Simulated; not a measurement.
Isoelectronic series with 87 electrons, each ion in its NIST ground configuration. Calculated with a radial shooting solver on a logarithmic mesh with Libxc functionals: scalar-relativistic Kohn-Sham, r2SCAN, spin-polarised, spherical densities, finite nucleus; open shells are filled with parallel spins first (spin-orbit coupling, left out, can overturn this in heavy ions); meta-GGA in the generalised Kohn-Sham scheme; Fermi nuclear charge, rms radius of each element as measured or else 0.836 A^(1/3) + 0.57 fm. Total energies (hartree) and mean radii <r> (bohr) (* marks an orbital that is empty in some or all of the ions):

ion,configuration,E (hartree),7s up*,6p down*,6p up*
Fr,[Rn] 7s1,-24251.3150,5.494,2.245,2.266
Ra+,[Rn] 7s1,-24965.7510,4.316,2.071,2.091
Ac2+,[Rn] 7s1,-25693.9365,3.720,1.934,1.951
Th3+,[Rn] 5f1,-26435.3248,3.429,1.870,1.864
Pa4+,[Rn] 5f1,-27191.3823,3.109,1.768,1.762
U5+,[Rn] 5f1,-27960.4610,2.861,1.679,1.673
Np6+,[Rn] 5f1,-28744.9077,2.660,1.601,1.595
Pu7+,[Hg] 5f3 6p4,-29541.6971,2.520,1.561,1.546
Am8+,[Hg] 5f3 6p4,-30354.7523,2.378,1.496,1.483
Cm9+,[Hg] 5f5 6p2,-31182.8927,2.289,1.453,1.444
Bk10+,[Hg] 5f5 6p2,-32026.2349,2.179,1.399,1.391
Cf11+,[Hg] 5f5 6p2,-32884.6754,2.080,1.350,1.342
Es12+,[Hg] 5f5 6p2,-33758.8127,1.992,1.304,1.298
Fm13+,[Hg] 5f5 6p2,-34648.4968,1.911,1.262,1.256
Md14+,[Hg] 5f6 6p1,-35554.9890,1.853,1.231,1.224
No15+,[Hg] 5f7,-36478.2138,1.796,1.202,1.193
Lr16+,[Hg] 5f7,-37417.1469,1.733,1.167,1.159

Cost: 17 timed runs behind this needed 0.28 to 0.33 s of wall time each (median 0.3 s), on one thread (processor not recorded).
